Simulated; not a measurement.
Consider the substitution at a C–Br bond: `O=CCCBr` + NH₃ → `NCCC=O` + HBr.

Isolated molecules relaxed with PBE0-D4/def2-TZVP; ΔE leaves out vibrations. CCSD(T)/CBS adds triple-zeta CCSD(T) − MP2 to the extrapolated MP2 energy (def2 sets, frozen cores). This one scheme is used for every species. DFT in def2-TZVPP. B3LYP here is the variant with VWN-RPA as its local correlation; programs differ in this. For Br outer-core shells are correlated without core-valence functions, which leaves a few kJ/mol of doubt a bond. Scalar relativity is left out up to krypton. One conformer a species, not always the lowest.

| level | ΔE (kJ/mol) | difference from CCSD(T)/CBS |
| --- | --- | --- |
| PBE-D4 | 23.1 | -2.0 |
| ωB97M-V | 20.9 | -4.2 |
| B2PLYP | 22.1 | -3.0 |
| PBE0 | 18.6 | -6.5 |
| B3LYP | 18.9 | -6.2 |
| MP2/def2-TZVPP | 28.3 | 3.2 |
| SCS-MP2/def2-TZVPP | 25.3 | 0.2 |
| CCSD/def2-TZVPP | 20.2 | -4.9 |
| CCSD(T)/def2-TZVPP | 22.5 | -2.6 |
| SCS-MP2/def2-QZVPP | 26.5 | 1.4 |
| CCSD(T)/CBS | 25.1 | 0 |

Largest T1 diagnostic among the species: 0.012.

In def2-TZVPP, CCSD(T) changes the Hartree–Fock value by +9.2 kJ/mol (the triples alone add +2.3 kJ/mol) and MP2 changes it by +15.0 kJ/mol. The D4 term adds +3.8 kJ/mol with B3LYP and +1.9 kJ/mol with PBE0; it sums over pairs of atoms, weighted by their polarisabilities, and B3LYP, whose exchange is more repulsive, gets the larger term.

CCSD(T)/CBS has its own doubt, a few kJ/mol and more with outer-core shells, so smaller differences from it don't rank the levels.

Wall times of runs on species here (2 to 12 atoms): PBE0-D4/def2-TZVPP single point (4 runs), 0.46 to 11 s each on 2 to 4 threads; wB97M-V/def2-TZVPP single point (4 runs), 1.5 to 17 s each on 2 to 4 threads; CCSD(T)/def2-QZVPP single point (2 runs), 6.5 to 10 s each on 2 threads; CCSD(T)/def2-TZVPP single point (4 runs), 0.89 s to 3.9 min each on 2 to 4 threads. They ran on various AMD EPYC and Arm Neoverse processors. The hosts were shared, and the program was a development build.
